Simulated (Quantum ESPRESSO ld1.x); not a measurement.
The gallium ion Ga30+, 1 electrons, occupied as 1s1 (the NIST ground configuration).

All-electron calculation, Dirac Kohn-Sham, PW91, spin-unpolarised, spherical densities, point nucleus. Program: ld1.x of Quantum ESPRESSO 7.5.

Energy parts (Ry):
| part | energy |
|---|---|
| total | -970.043 |
| kinetic | 995.842 |
| electron-nucleus | -1969.454 |
| Hartree | 19.701 |
| exchange-correlation | -16.132 |

Orbitals (lengths in bohr, moments of r in powers of bohr; r(90%) holds 90 % of the orbital's charge):
orbital  occ.  eigenvalue (Ry)  r(90%)  <1/r>  small-component weight
1s1/2       1         -954.623  0.0850  31.77                1.29e-02

The highest occupied level is 1s1/2 at -12988.3 eV. The density falls to 0.001 e/bohr^3 at r = 0.26 bohr.

Run time: the run behind this took 1.3 s of wall time on one thread (processor not recorded).
